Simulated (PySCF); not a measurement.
## Worked example: chemical shift, span and skew from a shielding tensor

Al(H)2(F)(OH2) (AlFH₄O), SMILES O.[AlH2][F] (of its parts, which are bonded in the computed structure), neutral, multiplicity 1. Atoms are numbered in the order given.

```xyz
7

Al     0.4728    -0.5418    -0.0597
H      1.0595    -0.9208     1.3718
H      1.3116    -0.7042    -1.3918
F     -1.1934    -0.6840    -0.2329
O      0.2914     1.4359     0.2113
H     -0.6540     1.6118     0.1072
H      0.5457     1.7255     1.0947
```
Charge 0, spin multiplicity 1.

Coordinates come from a PBE0-D3(BJ)/def2-TZVP optimisation.

GIAO shieldings from PySCF with HF/pcSseg-2, non-relativistic, no solvent. The symmetric part of the tensor of F4 has the principal values 338.9, 404.6, 419.6 ppm. The same nucleus in CFCl3 has σ = 237.3 ppm at this level (PySCF, at its B3LYP-D3(BJ)/def2-TZVP geometry).

Problem. Work out the isotropic shielding, the ¹⁹F shift against CFCl3, the span and the skew.

Solution. 
σ(iso) = (σ11 + σ22 + σ33)/3 = 387.7 ppm. δ = σ(ref) − σ(iso) = 237.3 − (387.7) = -150.4 ppm.
Span Ω = σ33 − σ11 = 80.7 ppm. Skew κ = 3(σ(iso) − σ22)/Ω = -0.63. Tumbling in solution averages the tensor to δ; in a static solid the shielding alone would spread this spin-1/2 line over Ω.
